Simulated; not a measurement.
Species: Mn3+. Configuration: [Ar] 3d4. All-electron calculation, non-relativistic Kohn-Sham, BP86, spin-polarised, spherical densities, point nucleus; open shells are filled with parallel spins first. Program: a radial shooting solver on a logarithmic mesh with Libxc functionals.

Radial electron density D(r) = 4 pi r^2 rho(r):

```
   r/bohr * D(r) (the largest magnitude, 33, reaches the edge; | marks zero)
 0.002015 |*
 0.002272 |*
 0.002562 |*
 0.002888 | *
 0.003256 | *
 0.003672 | *
  0.00414 |  *
 0.004668 |   *
 0.005263 |    *
 0.005934 |     *
  0.00669 |      *
 0.007543 |        *
 0.008505 |         *
 0.009589 |            *
  0.01081 |              *
  0.01219 |                 *
  0.01385 |                    *
  0.01562 |                        *
  0.01761 |                           *
  0.01986 |                               *
  0.02239 |                                   *
  0.02525 |                                       *
  0.02846 |                                           *
  0.03209 |                                             *
  0.03618 |                                                *
   0.0408 |                                                 *
    0.046 |                                                 *
  0.05186 |                                               *
  0.05848 |                                             *
  0.06593 |                                           *
  0.07434 |                                        *
  0.08382 |                                      *
   0.0945 |                                     *
   0.1066 |                                      *
   0.1201 |                                         *
   0.1355 |                                             *
   0.1527 |                                                 *
   0.1722 |                                                    *
   0.1942 |                                                      *
   0.2189 |                                                     *
   0.2468 |                                                *
   0.2783 |                                          *
   0.3138 |                                  *
   0.3538 |                          *
   0.3989 |                     *
   0.4497 |                  *
   0.5071 |                   *
   0.5717 |                    *
   0.6498 |                       *
   0.7326 |                        *
    0.826 |                      *
   0.9314 |                    *
     1.05 |                *
    1.184 |           *
    1.335 |       *
    1.505 |    *
    1.697 |  *
    1.913 | *
    2.157 |*
    2.432 *
    2.743 *
    3.092 *
    3.486 *
    3.931 *
```

D(r) has 3 maxima, at r = 0.0431, 0.196, 0.727 bohr, and minima at 0.0945, 0.472 bohr, inside which lie 2.13, 10.62 electrons.

The calculation behind this needed 0.16 s of wall time on one thread (processor not recorded).
